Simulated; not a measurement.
Computed with an electronic-structure code on PBE0-D4/def2-TZVP structures; ΔE is electronic, products minus reactants. CCSD(T)/CBS is the MP2 limit (def2-TZVPP, def2-QZVPP) plus CCSD(T) − MP2 in def2-TZVPP, frozen cores. DFT in def2-TZVPP. Each species was taken in one conformer, which may not be the lowest.

Reaction (formal exchange of groups at the Si–C bond): `Cl[SiH2]C1=CS1` + `CC#C[SiH2]Cl` → `Cl[SiH2]C#C[SiH2]Cl` + `CC1=CS1`

| species | PBE energy (Eh) |
| --- | --- |
| `Cl[SiH2]C1=CS1` | -1225.32077 |
| `CC#C[SiH2]Cl` | -866.58675 |
| `Cl[SiH2]C#C[SiH2]Cl` | -1577.34886 |
| `CC1=CS1` | -514.55766 |

Work out ΔE.

ΔE = (-1577.34886) + (-514.55766) − (-1225.32077) − (-866.58675) = 0.00100 Eh = +0.03 eV. CCSD(T)/CBS gives -0.02 eV.

Largest T1 diagnostic among the species: 0.012.

Wall-clock times of runs on species here: PBE0-D4/def2-TZVP vibrational analysis (3 runs), 80 s to 4 min each. They ran on 2 to 4 threads of Arm Neoverse V1 or Arm Neoverse V2 (where recorded). Some shared hosts; development build.
